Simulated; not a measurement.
All-electron atom: Hs2.25+ in [Rn] 5f14 6d4.75 7s1 (fractional occupations, a model configuration).

All-electron calculation, scalar-relativistic Kohn-Sham, PBE, spin-unpolarised, spherical densities, finite nucleus; Fermi nuclear charge, rms radius 5.97 fm (estimated from 0.836 A^(1/3) + 0.57 fm). Program: a radial shooting solver on a logarithmic mesh with Libxc functionals.

Energy parts (hartree):
| part | energy |
|---|---|
| total | -42523.8489 |
| kinetic | 54613.7046 |
| electron-nucleus | -111750.3738 |
| Hartree | 15248.4522 |
| exchange-correlation | -635.6320 |

Orbitals (lengths in bohr, moments of r in powers of bohr; <r^-3> diverges for s and p1/2):
orbital	occ.	eigenvalue (hartree)	<r^-3>	<1/r>
1s	2	-6399.799	-	170.6
2s	2	-1280.329	-	40.31
2p	6	-986.7413	97440	29.84
3s	2	-340.0160	-	14.50
3p	6	-261.2216	25240	11.65
3d	10	-209.5326	2337	10.56
4s	2	-95.47182	-	6.352
4p	6	-69.93038	7201	5.268
4d	10	-50.23931	625.6	4.727
4f	14	-31.39695	146.4	4.376
5s	2	-24.26955	-	2.989
5p	6	-15.87503	1989	2.477
5d	10	-8.84834	149.9	2.104
6s	2	-4.66880	-	1.321
6p	6	-2.54755	357.5	1.016
5f	14	-2.40468	23.41	1.629
7s	1	-0.96054	-	0.5140
6d	4.75	-0.94416	14.77	0.6829

The highest occupied level is 6d at -25.692 eV. The electron density at the nucleus is 2.821e+07 e/bohr^3 (large components only).

Timing: the calculation behind this took 0.24 s on one thread (processor not recorded).
